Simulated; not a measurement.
Isolated molecules relaxed with PBE0-D4/def2-TZVP; ΔE leaves out vibrations. CCSD(T)/CBS is the MP2 limit (def2-TZVPP, def2-QZVPP) plus CCSD(T) − MP2 in def2-TZVPP, frozen cores. This one scheme is used for every species. DFT in def2-TZVPP. Scalar relativity is left out up to krypton. One conformer a species, not always the lowest.

Reaction (substitution at a C–Si bond): `C[Si](Cl)(Cl)Cl` + `C[S][Zn][SH]` → `C[S][Zn][S]C` + trichlorosilane

`C[Si](Cl)(Cl)Cl`:

```xyz
8

C     0.404    0.969    0.025
Si   -0.304   -0.730   -0.019
Cl   -2.031   -0.762   -1.101
Cl    1.009   -2.034   -0.872
Cl   -0.719   -1.383    1.868
H     0.622    1.308   -0.990
H    -0.308    1.658    0.483
H     1.327    0.974    0.607
```

`C[S][Zn][SH]`:

```xyz
8

C    -0.673   -1.565    0.012
S    -0.261   -0.506   -1.416
Zn    0.758    1.151   -0.481
S     1.807    2.806    0.437
H    -1.200   -2.429   -0.393
H    -1.330   -1.058    0.715
H     0.221   -1.916    0.525
H     0.678    3.518    0.601
```

`C[S][Zn][S]C`:

```xyz
11

C    -2.593    0.298   -1.189
S    -1.281   -0.767   -1.876
Zn    0.052   -1.003   -0.192
S     1.387   -1.271    1.487
C     2.573    0.098    1.265
H    -3.109   -0.182   -0.359
H    -2.206    1.266   -0.875
H    -3.310    0.458   -1.995
H     3.285    0.022    2.087
H     3.118    0.011    0.327
H     2.084    1.070    1.321
```

`Cl[SiH](Cl)Cl`:

Cartesian coordinates in Å:
```
Cl -0.245 -1.722 -0.977
Si 0.023 0.077 -0.077
Cl -1.671 0.598 0.912
Cl 1.565 -0.046 1.237
H 0.328 1.092 -1.095
```

```csv
level,ΔE (kJ/mol),difference from CCSD(T)/CBS
BLYP-D4,80.4,-5.4
r2SCAN-D4,87.8,2.0
B97M-V,91.8,6.0
CAM-B3LYP-D4,86.7,0.9
ωB97X-V,85.6,-0.2
B2PLYP,83.0,-2.8
MP2/def2-SVP,86.1,0.3
HF/def2-QZVPP,81.7,-4.1
MP2/def2-QZVPP,87.9,2.1
SCS-MP2/def2-QZVPP,83.3,-2.5
CCSD(T)/CBS,85.8,0
```

Task: What do rigid-rotor, harmonic-oscillator terms from PBE0-D4/def2-TZVP frequencies (298.15 K, 1 bar) make of the CCSD(T)/CBS value? (Estimate.)

Result: Computed: ΔZPE = +4.2 kJ/mol, ΔH = +89.1 kJ/mol, ΔS = 3 J/(mol·K), ΔG = +88.3 kJ/mol. Modes under 50 cm⁻¹ make the entropy rough.

Largest T1 diagnostic among the species: 0.014.

From PBE to PBE0 (25 % exact exchange), in def2-TZVPP and without D4, ΔE moves by +4.0 kJ/mol. At CCSD(T), def2-SVP lies −3.2 kJ/mol from the extrapolated value and def2-TZVPP +1.3 kJ/mol. In def2-TZVPP, CCSD(T) changes the Hartree–Fock value by +4.9 kJ/mol (the triples alone add −0.4 kJ/mol) and MP2 by +6.6 kJ/mol.

Wall-clock times of runs on species here (5 to 11 atoms): CCSD(T)/def2-SVP single point (2 runs), 0.65 to 2.1 s each on 4 threads; B3LYP-D4/def2-TZVPP single point (4 runs), 2.1 to 7 s each on 2 to 4 threads, plus one NVIDIA H100 GPU for one of the runs; B97M-V/def2-TZVPP single point (4 runs), 3.5 to 9 s each on 2 to 4 threads, plus one NVIDIA H100 GPU for one of the runs; PBE0-D4/def2-TZVP vibrational analysis (4 runs), 30 to 96 s each on 2 to 4 threads, plus one NVIDIA H100 GPU for one of the runs. They ran on AMD EPYC 7R13 or Arm Neoverse V2 (where recorded). Some hosts and some GPUs were shared, so the times are rough. The program was a development build.
